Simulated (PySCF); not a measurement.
An unknown is described by computed data only.

Elements present: C, H, N and Si. Monoisotopic mass: 155.0879 u.

| Property | Result |
| --- | --- |
| Dipole | 5.36 D [PBE0/pcSseg-1] |
| Rotational structure | rotational constants A, B, C: 2.137, 0.655, 0.603 GHz [GFN2-xTB] |
| NMR, other nuclei | isotropic shieldings of nuclei other than C and H, by class: -115 (1 N), -96 (1 N), 74 (1 N), 363 (1 Si) ppm [GIAO PBE0/pcSseg-1] |
| 13C NMR | chemical shifts (computed TMS as zero) by class: 156.9 (1 C), 151.1 (1 C), 13.0 (1 C), -0.9 (3 C) ppm [GIAO PBE0/pcSseg-1] |
| 1H NMR | chemical shifts (computed TMS as zero) by class: 8.51 (1 H), 2.56 (3 H), 0.32 (9 H) ppm [GIAO PBE0/pcSseg-1] |

Gas-phase values; electronic properties from PySCF, density fitting. Levels stand in brackets. Isolated species at its GFN2-xTB geometry, gas phase. NMR values are class means; diastereotopic atoms form classes of their own.

Question: Which formula fits the mass and the elements?

Answer: C6H13N3Si (calculated 155.0879). No other formula that holds each of these elements comes within 0.0003 u with a fitting electron parity and a possible valence count.

Question: What is the compound? Reason from the data.

Answer: Numbering: `[CH3:1][c:2]1[n:3][n:4][c:5]([Si:6]([CH3:7])([CH3:8])[CH3:9])[nH:10]1`. Its formula, C6H13N3Si, gives 3 degrees of unsaturation: 1 ring and 2 π bonds in the structure found (Kekulé form). 6 carbons fall into 4 classes; from least to most shielded: substituted aromatic carbon [C5] (156.9 ppm), substituted aromatic carbon [C2] (151.1 ppm), benzylic-type carbon [C1] (13.0 ppm), Si-methyl carbon [C7/C8/C9] (-0.9 ppm, 3 C, up to 2.5 ppm apart in this geometry). Hydrogen classes from least to most shielded: 1 H on a pyrrole-type nitrogen, N10 (8.51 ppm), 3 H on a benzylic-type carbon, C1 (2.56 ppm, a mean of values up to 0.7 ppm apart in this geometry), 9 H on 3 Si-methyl carbons, C7/C8/C9 (0.32 ppm, a mean of values up to 0.7 ppm apart in this geometry). The other shieldings belong to: -115 ppm, pyridine-type nitrogen [N4]; -96 ppm, pyridine-type nitrogen [N3]; 74 ppm, pyrrole-type nitrogen [N10]; 363 ppm, four-coordinate silicon [Si6]. The optimised geometry has point group Cs and is an asymmetric top. Structure: `Cc1nnc([Si](C)(C)C)[nH]1`. Computed isomers that give other values at the same levels: `Cc1nnc([SiH3])n1C(C)C` (13C chemical shifts (computed TMS as zero) by class: 154.0 (1 C), 151.8 (1 C), 51.0 (1 C), 24.0 (2 C), 16.1 (1 C) ppm); `CC[C@H](C)n1nncc1[SiH3]` (13C chemical shifts (computed TMS as zero) by class: 145.7 (1 C), 129.0 (1 C), 61.2 (1 C), 35.4 (1 C), 26.3 (1 C), 13.6 (1 C) ppm); `CC[C@@H](C)n1cc([SiH3])nn1` (13C chemical shifts (computed TMS as zero) by class: 139.2 (1 C), 137.3 (1 C), 61.2 (1 C), 35.1 (1 C), 26.3 (1 C), 13.6 (1 C) ppm). The assignments are read from this structure; whether some other isomer fits the data as well wasn't checked.

Conformer computed: `[CH3:1][c:2]1[n:3][n:4][c:5]([Si:6]([CH3:7])([CH3:8])[CH3:9])[nH:10]1`: N4–C5–Si6–C7 61°.

Time and hardware: 4 timed runs behind this (PBE0/pcSseg-1 NMR shielding; inputs of 23 atoms) took 43 to 92 s of wall time each, on one thread of Arm Neoverse N1 or Arm Neoverse V1 (where recorded). Some hosts were shared, so the times are rough.
